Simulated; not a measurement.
A set of 12 reactions (ligand exchange), with CCSD(T)/CBS values in kJ/mol:

```tsv
reaction	ΔE
`[CH3][Mo](=[O])([OH])=[S]` + H–F → `[O]=[Mo]([OH])([F])=[S]` + CH₄	-108.3
`C[SiH2]SCF` + `[SH][Ti]([Cl])([Cl])[Cl]` → `C[SiH2][S][Ti]([Cl])([Cl])[Cl]` + `FCS`	-24.6
`NBCN` + H₂Te → `NCB[TeH]` + NH₃	54.0
`B[SiH](F)Br` + H–F → `F[SiH](F)Br` + BH₃	-166.6
`BN=CSC` + `C[SeH]` → `B[Se]C` + `CSC=N`	13.7
`C[SiH](C)[AlH][Cl]` + `[NH2][GaH2]` → `C[SiH](C)[NH][GaH2]` + `[AlH2][Cl]`	-65.6
`C=C[SiH](F)Br` + H–F → `C=C[SiH](F)F` + HBr	-48.2
`[SiH3][C@@H]1N[Si@H]1Cl` + `C=CCO` → `C=CCO[SiH3]` + `Cl[SiH]1CN1`	-78.5
`[OH][K]` + HBr → `[K][Br]` + H₂O	-171.8
`CCOB(C)F` + H–F → `CCOB(F)F` + CH₄	-129.6
`C[SiH](Cl)I` + CH₃OH → `CO[SiH](Cl)I` + CH₄	-98.9
`[F][GeH]1[CH2][O]1` + HCl → `[Cl][GeH]1[CH2][O]1` + H–F	-21.6
```

Program: an electronic-structure code. Geometries: PBE0-D4/def2-TZVP. ΔE: electronic, gas phase. CCSD(T)/CBS adds triple-zeta CCSD(T) − MP2 to the extrapolated MP2 energy (def2 sets, frozen cores). This one scheme is used for every species. Functionals use def2-TZVPP. def2 core potentials past Kr. For Br, Ga, Ge, I, K, Mo, Se, Te, Ti outer-core shells are correlated without core-valence functions, which leaves a few kJ/mol of doubt a bond. Scalar relativity is left out up to krypton. One conformer a species, not always the lowest. Close contacts that the SMILES don't draw, and that count in the energies: Br···B 2.66 Å in `B[SiH](F)Br`.

Problem. Give the mean, mean absolute and largest difference (level minus CCSD(T)/CBS, kJ/mol) for: PBE-D4, r2SCAN-D4, PBE0-D4, ωB97X-V, ωB97M-V, r2SCAN, PBE0, MP2/def2-TZVPP, SCS-MP2/def2-TZVPP, CCSD/def2-TZVPP, MP2/def2-QZVPP, SCS-MP2/def2-QZVPP, HF/CBS(def2), MP2/CBS(def2). (An estimate is asked.)

Solution. The calculation gave: 
```json
{"level": "PBE-D4", "mean": "7.2", "mean absolute": "11.1", "largest": "33.1"}
{"level": "r2SCAN-D4", "mean": "-1.0", "mean absolute": "8.1", "largest": "-30.4"}
{"level": "PBE0-D4", "mean": "3.9", "mean absolute": "8.4", "largest": "20.0"}
{"level": "ωB97X-V", "mean": "-0.8", "mean absolute": "7.1", "largest": "-21.4"}
{"level": "ωB97M-V", "mean": "-0.6", "mean absolute": "6.5", "largest": "-15.0"}
{"level": "r2SCAN", "mean": "-1.0", "mean absolute": "8.6", "largest": "-31.7"}
{"level": "PBE0", "mean": "3.9", "mean absolute": "9.4", "largest": "18.9"}
{"level": "MP2/def2-TZVPP", "mean": "-3.2", "mean absolute": "3.5", "largest": "-8.8"}
{"level": "SCS-MP2/def2-TZVPP", "mean": "-4.3", "mean absolute": "6.5", "largest": "-14.4"}
{"level": "CCSD/def2-TZVPP", "mean": "-2.0", "mean absolute": "5.7", "largest": "-13.3"}
{"level": "MP2/def2-QZVPP", "mean": "-2.5", "mean absolute": "3.3", "largest": "-8.5"}
{"level": "SCS-MP2/def2-QZVPP", "mean": "-3.6", "mean absolute": "5.0", "largest": "-14.8"}
{"level": "HF/CBS(def2)", "mean": "-12.5", "mean absolute": "21.7", "largest": "-51.5"}
{"level": "MP2/CBS(def2)", "mean": "-1.9", "mean absolute": "3.9", "largest": "-7.7"}
```

The largest T1 diagnostic in the set is 0.026, for `[SH][Ti]([Cl])([Cl])[Cl]` (customary mark 0.02).

CCSD(T)/CBS is a level of theory with its own doubt, and the functionals carry their triple-zeta basis error, so these figures describe this set and don't rank the functionals.

Wall-clock times of runs on species here (2 to 15 atoms): PBE-D4/def2-TZVPP single point (41 runs), 0.2 to 8.5 s each on 2 to 4 threads, plus one NVIDIA H100 GPU for 3 of the runs; r2SCAN-D4/def2-TZVPP single point (41 runs), 0.45 to 10 s each on 2 to 4 threads, plus one NVIDIA H100 GPU for 3 of the runs; B97M-V/def2-TZVPP single point (36 runs), 0.45 to 20 s each on 2 to 4 threads, plus one NVIDIA H100 GPU for 2 of the runs; wB97M-V/def2-TZVPP single point (41 runs), 0.55 to 27 s each on 2 to 4 threads, plus one NVIDIA H100 GPU for 3 of the runs; PBE0-D4/def2-TZVP relaxation (41 runs), 0.65 to 96 s each on 2 to 4 threads, plus one NVIDIA H100 GPU for 4 of the runs; PBE0-D4/def2-TZVP vibrational analysis (36 runs), 0.8 s to 4.9 min each on 2 to 4 threads, plus one NVIDIA H100 GPU for 3 of the runs. They ran on various AMD EPYC, Arm Neoverse and Intel Xeon processors (where recorded). Some hosts and some GPUs were shared, and the program was a development build.
